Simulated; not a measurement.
Coulomb parameter of the 5f shell of the americium ion Am2+ in the model configuration [Rn] 5f5.5 7p1.5, as a second difference U = [E(n + 0.5) + E(n - 0.5) - 2 E(n)] / (0.5)^2 with all orbitals relaxed. "Bare": the charge of the atom changes with n. "Screened": the 7p shell takes up the change at fixed total charge, which measures U(5f,5f) + U(7p,7p) - 2 U(5f,7p). Method: Dirac Kohn-Sham, PBE, spin-unpolarised, spherical densities, finite nucleus; open shells are shared between the two j in proportion to 2j + 1; Fermi nuclear charge, rms radius 5.9048 fm; computed with a radial shooting solver on a logarithmic mesh with Libxc functionals.

start: configuration [Rn] 5f5.5 7p1.5; E - E(n) (eV) 0.000
bare +0.5: configuration [Rn] 5f6 7p1.5; E - E(n) (eV) -11.251
bare -0.5: configuration [Rn] 5f5 7p1.5; E - E(n) (eV) 14.666
screened +0.5: configuration [Rn] 5f6 7p1; E - E(n) (eV) -5.880
screened -0.5: configuration [Rn] 5f5 7p2; E - E(n) (eV) 7.213

U(bare) = 13.657 eV, U(screened by 7p) = 5.332 eV.

Cost: 5 timed runs behind this took 0.19 to 0.2 s of wall time each (median 0.19 s), on one thread (processor not recorded).
